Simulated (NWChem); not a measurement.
```
                 SMILES    formula  geometry optimised at
-  --------------------  ---------  ---------------------
A  [OH][Al]([Cl])[GeH3]  AlGeH4OCl    PBE-D3(BJ)/def2-SVP
B  [NH2][Y]([NH2])[NH2]      YN3H6          PBE0/def2-SVP
C          [NH2][Be][F]     BeNH2F  PBE0-D3(BJ)/def2-TZVP
D          [PH3]->[AuH]      AuPH4          PBE0/def2-SVP
```

Problem. Rank by dipole moment, lowest first, as NWChem gives it at Hartree-Fock/def2-SVP; def2 core potentials past Kr. Flexible species stand in one conformer each, which need not be the lowest.

Solution. B (0.00 D), A (0.86 D), C (2.43 D), D (5.95 D)
